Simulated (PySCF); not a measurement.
Vertical excitations of a molecule C₅H₆O₂ from TDA-B3LYP/def2-SVPD (PySCF 2.14.0), as energy in eV (oscillator strength): 6.42 (0.042), 6.43 (0.000), 6.61 (0.002), 6.76 (0.000), 6.78 (0.012), 6.99 (0.008), 7.28 (0.002), 7.29 (0.012), 7.33 (0.012), 7.60 (0.027). Lowest triplet (TDA): 5.33 eV. Geometry optimised at PBE0-D3(BJ)/def2-SVP. The values are those of a single conformer.

**Question.** Identify the compound among the candidates.
(A) C#CCC1OCO1
(B) CC1=COCC1=O
(C) C#CCCC(=O)O
(D) OCc1ccoc1

**Answer.** A, C#CCC1OCO1
